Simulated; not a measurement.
The input (input.yaml):

```yaml
crystal:
  periodic: [false, false, false]
  atoms:
    - { symbol: Si, position_ang: [-0.3009, -0.5815, -0.8735] }
    - { symbol: F, position_ang: [0.3299, -1.3287, 0.8768] }
    - { symbol: H, position_ang: [-0.8482, -1.9313, -0.929] }
    - { symbol: H, position_ang: [-1.0495, 0.0173, -2.0333] }
    - { symbol: Si, position_ang: [1.8124, 0.3228, -1.0513] }
    - { symbol: H, position_ang: [-1.0919, 0.386, 1.7149] }
    - { symbol: "N", position_ang: [-1.4876, 0.571, 0.4544] }
    - { symbol: H, position_ang: [0.0536, -0.8411, 1.9343] }
    - { symbol: F, position_ang: [-0.4992, -0.0684, 2.6625] }
    - { symbol: H, position_ang: [2.0974, 1.3509, -0.0396] }
    - { symbol: H, position_ang: [2.8615, -0.6929, -0.9364] }
    - { symbol: H, position_ang: [1.9915, 0.9589, -2.3619] }
    - { symbol: H, position_ang: [-2.4519, 0.2886, 0.3665] }
    - { symbol: H, position_ang: [-1.4171, 1.5485, 0.2154] }
magnetization:
  spin_polarized: true
basis:
  gaussian: { orbitals: STO-3G }
hamiltonian:
  xc: pbe0
md:
  timestep: 0.5
  n_steps: 150
  ensemble: nve
  temperature: 100.0
  initial_velocities: maxwell_boltzmann
  seed: 286349
```

Command:

```bash
$ dft run input.yaml --threads 1 --pin off --max-ram 2048MiB --backend cpu --events-out ev --progress --plain --runs-dir out
```

Hardware: 1 thread of Arm Neoverse V1 (shared host).

Q: Roughly how long does this run take, and how much memory?

A: 12 min, with a peak of 0.16 GiB, for 151 ionic steps.
